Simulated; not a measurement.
The numbers below are computed, except where a source is named.
Bh II, configuration [Rn] 5f14 6d4 7s1.5 7p0.5 (fractional occupations, a model configuration). Code: a radial shooting solver on a logarithmic mesh with Libxc functionals. Model: Dirac Kohn-Sham, PBE, spin-unpolarised, spherical densities, finite nucleus; open shells are shared between the two j in proportion to 2j + 1; Fermi nuclear charge, rms radius 5.97 fm (estimated from 0.836 A^(1/3) + 0.57 fm).

Normalised radial functions P(r) = r R(r) (large component), r in bohr:

r,5f7/2,6d3/2
0.001462,0.0000,0.0001
0.002029,0.0000,0.0003
0.002794,0.0000,0.0005
0.003879,0.0000,0.0011
0.005384,0.0000,0.0022
0.007415,0.0001,0.0046
0.01029,0.0004,0.0096
0.01418,0.0012,0.0193
0.01968,0.0039,0.0381
0.02732,0.0116,0.0704
0.03762,0.0319,0.1164
0.05222,0.0823,0.1668
0.07191,0.1851,0.1826
0.09983,0.3638,0.1073
0.1386,0.5759,-0.0760
0.1908,0.6626,-0.2389
0.2649,0.4051,-0.1680
0.3648,-0.2290,0.1547
0.5065,-0.9316,0.3760
0.7031,-1.2019,0.1295
0.9682,-0.9710,-0.3890
1.344,-0.5458,-0.7567
1.851,-0.2233,-0.7623
2.57,-0.0612,-0.5248
3.567,-0.0103,-0.2514
4.912,-0.0009,-0.0810
6.819,0.0000,-0.0146
9.391,0.0000,-0.0013
13.04,0.0000,0.0000

5f7/2: eigenvalue -44.353 eV, 1 radial node at r = 0.330 bohr, <r> = 0.843 bohr, 90 % of the charge inside 1.30 bohr. 6d3/2: eigenvalue -14.938 eV, 3 radial nodes at r = 0.123, 0.318, 0.766 bohr, <r> = 1.96 bohr, 90 % of the charge inside 2.97 bohr.

Run time: the calculation behind this needed 0.24 s of wall time on one thread (processor not recorded).
